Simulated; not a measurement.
Species: the scandium ion Sc2+. Configuration: [Ar] 3d1 (the NIST ground configuration). All-electron calculation, scalar-relativistic Kohn-Sham, PBEsol, spin-polarised, spherical densities, finite nucleus; open shells are filled with parallel spins first; Fermi nuclear charge, rms radius 3.5459 fm. Program: a radial shooting solver on a logarithmic mesh with Libxc functionals.

Normalised radial functions P(r) = r R(r), r in bohr:

r         2p down    3s up
0.005274   0.0081   0.0976
0.007868   0.0173   0.1370
0.01164    0.0359   0.1855
0.01737    0.0746   0.2415
0.02571    0.1489   0.2912
0.03835    0.2896   0.3104
0.05721    0.5315   0.2548
0.08467    0.8878   0.0830
0.1263     1.3309  -0.2121
0.1869     1.6824  -0.4971
0.2789     1.6963  -0.5126
0.4127     1.2515  -0.0488
0.6157     0.5902   0.6961
0.9185     0.1503   1.0742
1.359      0.0168   0.7898
2.028      0.0005   0.2928
3.001      0.0000   0.0493
4.477      0.0000   0.0026
6.626      0.0000   0.0000
9.885      0.0000   0.0000

2p down: eigenvalue -403.24 eV, 0 radial nodes, <r> = 0.308 bohr, 90 % of the charge inside 0.507 bohr. 3s up: eigenvalue -70.615 eV, 2 radial nodes at r = 0.0961, 0.424 bohr, <r> = 1.07 bohr, 90 % of the charge inside 1.61 bohr.

The calculation behind this took 0.18 s of wall time on one thread (processor not recorded).
